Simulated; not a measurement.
`C[N](C)[SnH2][OH]` and `CN(C)C=O` differ in one atom or group.

PBE0-D4/def2-TZVP geometries, multiplicity 1. Each molecule was computed in one conformer, which needn't be the lowest.

Elements past krypton have def2 core potentials.

| property | `C[N](C)[SnH2][OH]` |
| --- | --- |
| size of the dipole moment (B3LYP/def2-TZVPP) / D | 1.87 |
| HOMO–LUMO gap (PBE/def2-TZVPP) / eV | 3.91 |
| HOMO energy (PBE/def2-TZVPP) / eV | -4.91 |
| HOMO–LUMO gap (B3LYP/def2-TZVPP) / eV | 5.54 |
| HOMO–LUMO gap (PBE0/def2-TZVPP) / eV | 6.03 |
| LUMO energy (ωB97M-V/def2-TZVPP) / eV | 1.24 |

Q: Give the same properties after the change, and the shifts. (Estimate.)

A: the program gave:
```tsv
property	`CN(C)C=O`	shift
size of the dipole moment (B3LYP/def2-TZVPP) / D	4.00	2.13
HOMO–LUMO gap (PBE/def2-TZVPP) / eV	5.37	1.46
HOMO energy (PBE/def2-TZVPP) / eV	-5.80	-0.89
HOMO–LUMO gap (B3LYP/def2-TZVPP) / eV	7.29	1.75
HOMO–LUMO gap (PBE0/def2-TZVPP) / eV	7.78	1.75
LUMO energy (ωB97M-V/def2-TZVPP) / eV	2.47	1.23
```

With PBE0 the HOMO falls by 0.93 eV and the LUMO rises by 0.83 eV, so the gap widens by about 1.76 eV. PBE moves the HOMO by -0.89 eV and ωB97M-V by -0.88 eV. Dipoles are sizes alone; their direction can turn.

B3LYP here is the variant with VWN-RPA as its local correlation; programs differ in this.

Positive LUMOs are unbound, so they and the gaps depend on the basis.

Wall-clock times of runs on species here (12 to 14 atoms): PBE0-D4/def2-TZVPP single point (2 runs), 1.8 to 2.5 s each on 2 to 4 threads, plus one NVIDIA H100 GPU for one of the runs; PBE0-D4/def2-TZVP vibrational analysis, 1.8 min on 4 threads. They ran on AMD EPYC 7R13 or Arm Neoverse V2. The hosts and some GPUs were shared with other jobs. The program was a development build.
